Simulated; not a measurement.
The mendelevium ion Md49+, configuration [Kr] 4d10 4f6.

Method: scalar-relativistic Kohn-Sham, r2SCAN, spin-polarised, spherical densities, finite nucleus; open shells are filled with parallel spins first (spin-orbit coupling, left out, can overturn this in heavy ions); meta-GGA in the generalised Kohn-Sham scheme; Fermi nuclear charge, rms radius 5.89 fm (estimated from 0.836 A^(1/3) + 0.57 fm); computed with a radial shooting solver on a logarithmic mesh with Libxc functionals.

Energy parts (hartree):
part                       energy
total                 -34052.0569
kinetic                42172.2608
electron-nucleus      -83552.5919
Hartree                 7796.9797
exchange-correlation    -468.7054

Orbitals (lengths in bohr, moments of r in powers of bohr):
| orbital | occ. | eigenvalue (hartree) | <1/r> |
|---|---|---|---|
| 1s down | 1 | -5461.133 | 146.7 |
| 1s up | 1 | -5461.131 | 146.7 |
| 2s up | 1 | -1127.066 | 34.69 |
| 2s down | 1 | -1127.058 | 34.69 |
| 2p up | 3 | -917.9079 | 27.28 |
| 2p down | 3 | -917.8952 | 27.28 |
| 3s up | 1 | -352.8535 | 12.71 |
| 3s down | 1 | -352.3115 | 12.73 |
| 3p up | 3 | -295.6321 | 10.67 |
| 3p down | 3 | -295.0333 | 10.69 |
| 3d up | 5 | -253.3025 | 9.762 |
| 3d down | 5 | -252.8385 | 9.778 |
| 4s up | 1 | -147.9025 | 5.804 |
| 4s down | 1 | -147.1656 | 5.783 |
| 4p up | 3 | -128.1289 | 5.043 |
| 4p down | 3 | -127.4743 | 5.024 |
| 4d up | 5 | -111.4781 | 4.619 |
| 4d down | 5 | -110.8055 | 4.601 |
| 4f up | 6 | -96.18362 | 4.326 |
| 4f down | 0 | -95.34125 | 4.315 |
| 5s up | 0 | -79.08622 | 3.151 |
| 5s down | 0 | -78.68082 | 3.142 |
| 5p up | 0 | -70.81154 | 2.813 |
| 5p down | 0 | -70.43539 | 2.802 |

The highest occupied level is 4f up at -2617.3 eV. Summed over all electrons, <r^2> = 2.501 bohr^2, which gives a Langevin (diamagnetic) susceptibility term of -1.98 x 10^-6 cm^3/mol. Spin moment in Bohr magnetons: 6. The spin density at the nucleus is -182.3 e/bohr^3 (1s 0.3, 2s -42.7, 3s -711.9, 4s 572.0). The electron density at the nucleus is 1.493e+07 e/bohr^3 (large components only). The density falls to 0.001 e/bohr^3 at r = 0.86 bohr. For comparison, the ionisation energy in NIST's Atomic Spectra Database is 2580 eV (theoretical). In exact Kohn-Sham theory the highest level is minus the ionisation energy, but local and semilocal functionals leave it too shallow, through self-interaction and a potential that decays too fast; potentials with the right tail come closer.

The calculation behind this needed 0.25 s of wall time on one thread (processor not recorded).
